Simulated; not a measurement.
Values are calculated unless marked as measured or tabulated.
Ac2+, 87 electrons, occupied as [Rn] 7s1 (the NIST ground configuration).

Level of theory: scalar-relativistic Kohn-Sham, PBE, spin-unpolarised, spherical densities, point nucleus (a radial shooting solver on a logarithmic mesh with Libxc functionals).

Energy parts (eV):
part                       energy
total                  -699421.08
kinetic                 812726.00
electron-nucleus      -1761006.04
Hartree                 260951.57
exchange-correlation    -12092.61

Orbitals (lengths in bohr, moments of r in powers of bohr; r(90%) holds 90 % of the orbital's charge):
orbital  occ.  eigenvalue (eV)  r(90%)
1s          2        -107138.9  0.0264
2s          2        -19790.06  0.0938
2p          6        -16612.21  0.0909
3s          2        -4945.692   0.228
3p          6        -4056.190   0.238
3d         10        -3247.270   0.223
4s          2        -1239.600   0.483
4p          6        -948.8135   0.524
4d         10        -643.4781   0.559
4f         14        -314.9921   0.590
5s          2        -276.9752    1.01
5p          6        -189.3091    1.15
5d         10         -94.2828    1.40
6s          2         -54.5812    2.26
6p          6         -33.8259    2.79
7s          1         -14.6666    5.24

The highest occupied level is 7s at -14.667 eV. The density falls to 0.001 e/bohr^3 at r = 4.53 bohr. For comparison, the ionisation energy in NIST's Atomic Spectra Database is 17.44 eV (semi-empirical). In exact Kohn-Sham theory the highest level is minus the ionisation energy, but local and semilocal functionals leave it too shallow, through self-interaction and a potential that decays too fast; potentials with the right tail come closer. Summed over all electrons, <r^2> = 67.87 bohr^2, which gives a Langevin (diamagnetic) susceptibility term of -53.8 x 10^-6 cm^3/mol.

Beside tabulated values, note that spin-unpolarised runs miss the spin-polarisation part of the exchange energy of open shells, and scalar-relativistic runs lack spin-orbit coupling.

The run behind this took 0.24 s of wall time on one thread (processor not recorded).
